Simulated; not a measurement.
Species: the iron ion Fe4+. Configuration: [Ne] 3s2 3p5.5 3d4 4p0.5 (fractional occupations, a model configuration). Method: non-relativistic Kohn-Sham, BP86, spin-polarised, spherical densities, point nucleus; open shells are filled with parallel spins first; computed with a radial shooting solver on a logarithmic mesh with Libxc functionals.

Normalised radial functions P(r) = r R(r), r in bohr:

| r | 3d down |
|---|---|
| 0.00424 | 0.0000 |
| 0.004819 | 0.0000 |
| 0.005521 | 0.0000 |
| 0.006275 | 0.0000 |
| 0.007132 | 0.0001 |
| 0.008106 | 0.0001 |
| 0.009287 | 0.0001 |
| 0.01056 | 0.0002 |
| 0.012 | 0.0003 |
| 0.01374 | 0.0004 |
| 0.01562 | 0.0006 |
| 0.01775 | 0.0009 |
| 0.02034 | 0.0013 |
| 0.02312 | 0.0018 |
| 0.02628 | 0.0026 |
| 0.0301 | 0.0038 |
| 0.03421 | 0.0054 |
| 0.03889 | 0.0077 |
| 0.04455 | 0.0110 |
| 0.05063 | 0.0154 |
| 0.05755 | 0.0214 |
| 0.06593 | 0.0302 |
| 0.07494 | 0.0413 |
| 0.08517 | 0.0562 |
| 0.09758 | 0.0772 |
| 0.1109 | 0.1029 |
| 0.126 | 0.1357 |
| 0.1433 | 0.1769 |
| 0.1641 | 0.2309 |
| 0.1865 | 0.2924 |
| 0.212 | 0.3645 |
| 0.2429 | 0.4521 |
| 0.2761 | 0.5433 |
| 0.3138 | 0.6398 |
| 0.3595 | 0.7436 |
| 0.4086 | 0.8367 |
| 0.4643 | 0.9192 |
| 0.532 | 0.9879 |
| 0.6046 | 1.0277 |
| 0.6872 | 1.0378 |
| 0.7873 | 1.0130 |
| 0.8948 | 0.9570 |
| 1.017 | 0.8731 |
| 1.165 | 0.7602 |
| 1.324 | 0.6398 |
| 1.505 | 0.5148 |
| 1.724 | 0.3866 |
| 1.96 | 0.2786 |
| 2.228 | 0.1882 |
| 2.532 | 0.1181 |
| 2.9 | 0.0654 |
| 3.297 | 0.0338 |
| 3.747 | 0.0156 |
| 4.293 | 0.0059 |
| 4.879 | 0.0020 |
| 5.545 | 0.0006 |
| 6.353 | 0.0001 |
| 7.22 | 0.0000 |

3d down (empty): eigenvalue -65.133 eV, 0 radial nodes, <r> = 0.907 bohr, 90 % of the charge inside 1.49 bohr.

The run behind this took 0.14 s (wall time) on one thread of Arm Neoverse V2. The host was shared with other jobs, which can slow a run.
